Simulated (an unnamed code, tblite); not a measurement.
Cost and result up the ladder for Al₁₅N₁₅H₃₆, a nanocrystal cut from wurtzite AlN (hydrogen-capped) (66 atoms). The state is a singlet with charge 0. Geometry: PBE-D4/def2-SVP.

```xyz
66

N    -3.655   -1.823    0.757
Al   -2.674   -2.998   -0.514
Al   -0.502   -3.238    1.712
N    -0.814   -2.678   -0.112
Al    0.207   -3.842   -1.264
N     2.098   -3.508   -0.742
Al   -3.261    0.070    0.589
N    -3.527    0.348   -1.333
Al   -1.115   -0.243    2.647
N     0.215   -1.610    2.635
N    -1.379    0.265    0.833
Al   -0.335   -0.867   -0.309
Al   -1.986    1.066   -2.290
N    -0.642   -0.291   -2.137
Al    1.890   -1.123    1.864
N     1.522   -0.585    0.077
Al    2.694   -1.674   -0.963
Al    0.964    0.202   -3.058
N     2.162   -1.318   -2.815
N    -0.332    1.323    3.551
Al   -0.924    2.123    0.592
N    -1.222    2.528   -1.290
Al    1.316    2.033    2.764
N     2.519    0.488    2.808
N     0.939    2.362    0.947
Al    2.023    1.260   -0.176
Al    0.356    3.167   -2.191
N     1.597    1.702   -2.024
Al    1.448    4.244    0.785
N     1.062    4.639   -1.135
H    -4.667   -2.001    0.657
H    -3.425   -2.169    1.707
H    -3.156   -4.512   -0.301
H    -3.054   -2.316   -1.959
H    -1.903   -3.564    2.456
H     0.696   -4.326    1.779
H    -0.111   -5.403   -1.094
H     0.179   -3.262   -2.802
H     2.183   -3.811    0.246
H     2.705   -4.160   -1.265
H    -4.239    1.043    1.396
H    -3.672   -0.594   -1.761
H    -4.382    0.888   -1.534
H    -2.481   -0.633    3.399
H     0.359   -1.972    3.594
H    -2.432    1.473   -3.770
H    -1.014   -1.136   -2.615
H     3.034   -2.248    1.961
H     4.270   -1.449   -0.821
H     0.829    0.519   -4.620
H     1.596   -2.137   -3.134
H     2.972   -1.266   -3.451
H    -0.232    1.151    4.563
H    -1.039    2.080    3.492
H    -1.862    3.054    1.517
H    -1.910    3.300   -1.322
H     1.897    3.235    3.644
H     2.816    0.258    3.769
H     3.396    0.781    2.337
H     3.602    1.454    0.094
H     0.110    3.660   -3.693
H     2.480    2.015   -2.465
H     0.426    5.177    1.610
H     3.045    4.410    0.925
H     0.412    5.439   -1.178
H     1.925    4.998   -1.573
```

The unnamed code on 4 threads of AMD EPYC 7R13 on a shared host and a share (37 GiB) of an NVIDIA H100 80GB HBM3; xTB runs through tblite on one thread. Times are rough, summed over both states, and most runs start from the orbitals of an earlier one. PBE0-D4/def2-SVP serves as the yardstick here, not as an exact answer. The other state is a triplet.

The xTB rows come from tblite. Single mean-field runs in def2-SVP are fitted with def2-universal-jkfit. HOMO above LUMO, or a gap near zero within one spin, warns that the state may not be the lowest or that an electron is smeared out.

xTB has no spin-polarisation term.

```
                         level  functions  wall time  vertical triplet (eV)  difference from PBE0-D4/def2-SVP (eV)                                  remarks
                      GFN1-xTB        267          –                   4.26                                  -1.85                                        –
                      GFN2-xTB        231          –                   5.09                                  -1.02                                        –
               PBE-D4/def2-SVP        660       31 s                   5.21                                  -0.90  gap within one spin near zero (triplet)
PBE0-D4/def2-SVP (with forces)        660       39 s                   6.11                                   0.00                                        –
```
